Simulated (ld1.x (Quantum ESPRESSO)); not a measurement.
**Pseudopotential generation for calcium: TM, PW91, scalar-relativistic.**

Input for ld1.x (Quantum ESPRESSO) 7.5:

```
&input
   title='Ca', zed=20., rel=1, dft='PW91', iswitch=3,
   config='[Ar] 3d0 4s2 4p0',
   nld=3, rlderiv=3.30, eminld=-4.0, emaxld=5.0, deld=0.02
 /
 &inputp
   pseudotype=2, tm=.true., lloc=2,
   nlcc=.true., rcore=1.75,
   file_pseudopw='Ca.UPF', file_wfcaegen='ae.wfc', file_wfcncgen='nc.wfc', file_beta='beta', file_chi='chi'
 /
3
4S  1  0   2.00   0.00  3.05  3.05  0.0
3P  2  1   6.00   0.00  1.80  1.80  0.0
3D  3  2   0.00   0.00  2.25  2.25  0.0
 &test
   configts(1)='3p6 3d0 4s2 4p0'
 /
```

Command:

```bash
ld1.x < Ca.in > Ca.out
```

Resulting log (shortened: banner, matrices, multipoles, cross overlaps and the repeated all-electron block are left out):

```
Program LD1 v.7.5
     --------------------------- All-electron run ----------------------------

     Ca
     scalar relativistic calculation

     atomic number is 20.00
     dft =PW91   lsd =0 sic =0 latt =0  beta=0.20 tr2=1.0E-14
     Exchange-correlation= PW91
                           (   1   4   2   2   0   0   0)
     mesh =1169 r(mesh) =  99.90979 a.u. xmin = -7.00 dx = 0.01250
     1 Ry =  13.60569312 eV, c = 137.03599908

     n l     nl                  e(Ry)          e(Ha)          e(eV)
     1 0     1S 1( 2.00)      -290.3680      -145.1840     -3950.6574
     2 0     2S 1( 2.00)       -30.4660       -15.2330      -414.5104
     2 1     2P 1( 6.00)       -24.6234       -12.3117      -335.0189
     3 0     3S 1( 2.00)        -3.4635        -1.7317       -47.1233
     3 1     3P 1( 6.00)        -2.0627        -1.0313       -28.0644
     3 2     3D 1( 0.00)        -0.1471        -0.0735        -2.0012
     4 0     4S 1( 2.00)        -0.2791        -0.1395        -3.7970
     4 1     4P 1( 0.00)        -0.1053        -0.0526        -1.4326

     final scf error:  3.7E-15 reached in  28 iterations

     Etot =   -1361.101329 Ry,    -680.550665 Ha,  -18518.726996 eV

     Ekin =    1370.307953 Ry,     685.153977 Ha,   18643.989495 eV
     Encl =   -3232.094224 Ry,   -1616.047112 Ha,  -43974.882159 eV
     Eh   =     573.110055 Ry,     286.555028 Ha,    7797.559541 eV
     Exc  =     -72.425114 Ry,     -36.212557 Ha,    -985.393873 eV

     normalization and overlap integrals

     s(1S/1S) =  1.000000  <r> =   0.0768  <r2> =    0.0079  r(max) =   0.0500
     s(2S/2S) =  1.000000  <r> =   0.3644  <r2> =    0.1573  r(max) =   0.2987
     s(2P/2P) =  1.000000  <r> =   0.3278  <r2> =    0.1330  r(max) =   0.2477
     s(3S/3S) =  1.000000  <r> =   1.1558  <r2> =    1.5424  r(max) =   0.9918
     s(3P/3P) =  1.000000  <r> =   1.2706  <r2> =    1.9064  r(max) =   1.0427
     s(3D/3D) =  1.000000  <r> =   2.3627  <r2> =    7.8882  r(max) =   1.2735
     s(4S/4S) =  1.000000  <r> =   4.0149  <r2> =   18.5242  r(max) =   3.3763
     s(4P/4P) =  1.000000  <r> =   5.4447  <r2> =   34.5428  r(max) =   4.3897

     ------------------------ End of All-electron run ------------------------

     --------------------- Generating NC pseudopotential ---------------------

      Generating local pot.: lloc=2, matching radius rcloc =   2.2500

      Computing core charge for nlcc:

       r > 1.76 : true rho core
       r < 1.76 : rho core = a sin(br)/r    a=   0.71  b=   1.53

      Integrated core pseudo-charge :   1.06

      Wfc   4S  rcut= 3.017  Using Troullier-Martins method

      Wfc   3P  rcut= 1.785  Using Troullier-Martins method

     ------------------- End of pseudopotential generation -------------------

     Computing logarithmic derivative in   3.31361
     Computing logarithmic derivative in   3.31361
     Computing the partial wave expansion
     R is outside the sphere for l=    0 j= 0.00
     R is outside the sphere for l=    1 j= 0.00
       no projector for channel:   2

     ---------------------- Testing the pseudopotential ----------------------

     Ca
     scalar relativistic calculation

     atomic number is 20.00   valence charge is  8.00
     dft =PW91   lsd =0 sic =0 latt =0  beta=0.20 tr2=1.0E-14
     mesh =1169 r(mesh) =  99.90979 xmin = -7.00 dx = 0.01250

     n l     nl             e AE (Ry)        e PS (Ry)    De AE-PS (Ry)
     2 1     3P   1( 6.00)       -2.06270       -2.06270        0.00000
     3 2     3D   1( 0.00)       -0.14708       -0.14708        0.00000
     1 0     4S   1( 2.00)       -0.27907       -0.27907        0.00000
     3 1     4P   1( 0.00)       -0.10529       -0.10159       -0.00370

     eps = 4.6E-15  iter =  6

     Etot =   -1361.101329 Ry,    -680.550665 Ha,  -18518.726996 eV
     Etotps =   -45.120893 Ry,     -22.560447 Ha,    -613.901025 eV

     Ekin =      21.614116 Ry,      10.807058 Ha,     294.075024 eV
     Encl =    -101.867373 Ry,     -50.933687 Ha,   -1385.976219 eV
     Ehrt =      33.199074 Ry,      16.599537 Ha,     451.696407 eV
     Ecxc =      -8.249727 Ry,      -4.124863 Ha,    -112.243251 eV
     (Ecc =      -0.625721 Ry,      -0.312860 Ha,      -8.513364 eV)
     Epseu=      10.183018 Ry,       5.091509 Ha,     138.547014 eV

     ---------------------- End of pseudopotential test ----------------------
```

Note: ghost state, extra bound levels that the all-electron valence spectrum of the same l lacks: s at -81.3 eV. A true bound ghost makes a file unfit for plane-wave use.

Generation and configuration tests took about 1.7 s on one core of a shared server CPU.

Transferability test of the new file with ld1.x, input:

```
&input
   title='Ca', zed=20., rel=1, dft='PW91', iswitch=2,
   config='[Ar] 3d0 4s2 4p0'
 /
 &test
   file_pseudo='Ca.UPF', nconf=8,
   configts(1)='3p6 3d0 4s2 4p0',
   configts(2)='3p6 3d0 4s1 4p0',
   configts(3)='3p6 3d0 4s0 4p0',
   configts(4)='3p6 3d0 4s1.5 4p0',
   configts(5)='3p6 3d1 4s1 4p0',
   configts(6)='3p6 3d0 4s0 4p2',
   configts(7)='3p5 3d0 4s2 4p0',
   configts(8)='3p6 3d0.5 4s1.5 4p0'
 /
```

```bash
ld1.x < Ca.test.in > Ca.test.out
```

Pseudopotential blocks of its output, shortened (energy terms left out; the distinct warnings before each block abridged to one line each):

```
     ---------------------- Testing the pseudopotential ----------------------

     n l     nl             e AE (Ry)        e PS (Ry)    De AE-PS (Ry)
     2 1     3P   1( 6.00)       -2.06270       -2.06270        0.00000
     3 2     3D   1( 0.00)       -0.14708       -0.14708        0.00000
     1 0     4S   1( 2.00)       -0.27907       -0.27907        0.00000
     3 1     4P   1( 0.00)       -0.10529       -0.10159       -0.00370

     eps = 7.3E-15  iter =  5

     Etot =   -1361.101329 Ry,    -680.550665 Ha,  -18518.726996 eV
     Etotps =   -45.120893 Ry,     -22.560447 Ha,    -613.901024 eV

     ---------------------- End of pseudopotential test ----------------------

          ---------------------- Testing the pseudopotential ----------------------

     n l     nl             e AE (Ry)        e PS (Ry)    De AE-PS (Ry)
     2 1     3P   1( 6.00)       -2.56920       -2.56242       -0.00679  !
     3 2     3D   1( 0.00)       -0.61748       -0.61341       -0.00407
     1 0     4S   1( 1.00)       -0.66043       -0.65984       -0.00058
     3 1     4P   1( 0.00)       -0.43802       -0.43021       -0.00781  !

     eps = 1.3E-15  iter = 11

     Etot =   -1360.635325 Ry,    -680.317662 Ha,  -18512.386680 eV
     Etotps =   -44.655163 Ry,     -22.327581 Ha,    -607.564441 eV
     dEtot_ae =       0.466005 Ry
     dEtot_ps =       0.465730 Ry,   Delta E=       0.000274 Ry

     ---------------------- End of pseudopotential test ----------------------

          ---------------------- Testing the pseudopotential ----------------------

     n l     nl             e AE (Ry)        e PS (Ry)    De AE-PS (Ry)
     2 1     3P   1( 6.00)       -3.17083       -3.15644       -0.01438  !
     3 2     3D   1( 0.00)       -1.17930       -1.17045       -0.00886  !
     1 0     4S   1( 0.00)       -1.08240       -1.08406        0.00166
     3 1     4P   1( 0.00)       -0.79135       -0.77745       -0.01389  !

     eps = 9.5E-15  iter =  9

     Etot =   -1359.763550 Ry,    -679.881775 Ha,  -18500.525577 eV
     Etotps =   -43.783491 Ry,     -21.891746 Ha,    -595.704748 eV
     dEtot_ae =       1.337780 Ry
     dEtot_ps =       1.337402 Ry,   Delta E=       0.000378 Ry

     ---------------------- End of pseudopotential test ----------------------

          ---------------------- Testing the pseudopotential ----------------------

     n l     nl             e AE (Ry)        e PS (Ry)    De AE-PS (Ry)
     2 1     3P   1( 6.00)       -2.30270       -2.29979       -0.00291
     3 2     3D   1( 0.00)       -0.36995       -0.36831       -0.00164
     1 0     4S   1( 1.50)       -0.46417       -0.46388       -0.00029
     3 1     4P   1( 0.00)       -0.26535       -0.25978       -0.00558  !

     eps = 1.3E-15  iter = 11

     Etot =   -1360.916111 Ry,    -680.458055 Ha,  -18516.206969 eV
     Etotps =   -44.935735 Ry,     -22.467868 Ha,    -611.381823 eV
     dEtot_ae =       0.185219 Ry
     dEtot_ps =       0.185158 Ry,   Delta E=       0.000061 Ry

     ---------------------- End of pseudopotential test ----------------------

          ---------------------- Testing the pseudopotential ----------------------

     n l     nl             e AE (Ry)        e PS (Ry)    De AE-PS (Ry)
     2 1     3P   1( 6.00)       -1.90499       -1.89832       -0.00667  !
     3 2     3D   1( 1.00)       -0.05871       -0.05828       -0.00044
     1 0     4S   1( 1.00)       -0.24542       -0.24842        0.00300
     3 1     4P   1( 0.00)       -0.09207       -0.09017       -0.00191

     eps = 7.0E-15  iter = 28

     Etot =   -1360.934869 Ry,    -680.467435 Ha,  -18516.462189 eV
     Etotps =   -44.952170 Ry,     -22.476085 Ha,    -611.605436 eV
     dEtot_ae =       0.166460 Ry
     dEtot_ps =       0.168723 Ry,   Delta E=      -0.002262 Ry

     ---------------------- End of pseudopotential test ----------------------

          ---------------------- Testing the pseudopotential ----------------------

     n l     nl             e AE (Ry)        e PS (Ry)    De AE-PS (Ry)
     2 1     3P   1( 6.00)       -2.25331       -2.25098       -0.00233
     3 2     3D   1( 0.00)       -0.30061       -0.30383        0.00322
     1 0     4S   1( 0.00)       -0.36650       -0.37216        0.00566  !
     3 1     4P   1( 2.00)       -0.17667       -0.17582       -0.00085

     eps = 4.3E-15  iter = 19

     Etot =   -1360.736605 Ry,    -680.368302 Ha,  -18513.764662 eV
     Etotps =   -44.746067 Ry,     -22.373034 Ha,    -608.801256 eV
     dEtot_ae =       0.364725 Ry
     dEtot_ps =       0.374826 Ry,   Delta E=      -0.010101 Ry

     ---------------------- End of pseudopotential test ----------------------

          BEWARE! Errors in PS-KS equations
     Warning: n=1, l=0 expected 0 nodes, found 1
     Warning: n=2, l=1 expected 0 nodes, found 1
     Warning: n=3, l=2 expected 0 nodes, found 1
     ---------------------- Testing the pseudopotential ----------------------

     n l     nl             e AE (Ry)        e PS (Ry)    De AE-PS (Ry)
     2 1     3P   1( 5.00)       -3.06880       -4.39486        1.32606  !
     3 2     3D   1( 0.00)       -1.00545       -1.00545        0.00000
     1 0     4S   1( 2.00)       -0.80304       -0.80304        0.00000
     3 1     4P   1( 0.00)       -0.53790       -0.67448        0.13658  !

     eps = 8.9E-15  iter = 18

     Etot =   -1358.548723 Ry,    -679.274362 Ha,  -18483.997024 eV
     Etotps =   -41.621308 Ry,     -20.810654 Ha,    -566.286739 eV
     dEtot_ae =       2.552606 Ry
     dEtot_ps =       3.499585 Ry,   Delta E=      -0.946979 Ry

     ---------------------- End of pseudopotential test ----------------------

          ---------------------- Testing the pseudopotential ----------------------

     n l     nl             e AE (Ry)        e PS (Ry)    De AE-PS (Ry)
     2 1     3P   1( 6.00)       -1.95905       -1.95383       -0.00522  !
     3 2     3D   1( 0.50)       -0.08443       -0.08301       -0.00142
     1 0     4S   1( 1.50)       -0.25463       -0.25566        0.00103
     3 1     4P   1( 0.00)       -0.09385       -0.09070       -0.00315

     eps = 2.6E-15  iter = 22

     Etot =   -1361.024680 Ry,    -680.512340 Ha,  -18517.684135 eV
     Etotps =   -45.043525 Ry,     -22.521762 Ha,    -612.848374 eV
     dEtot_ae =       0.076649 Ry
     dEtot_ps =       0.077368 Ry,   Delta E=      -0.000719 Ry

     ---------------------- End of pseudopotential test ----------------------
```
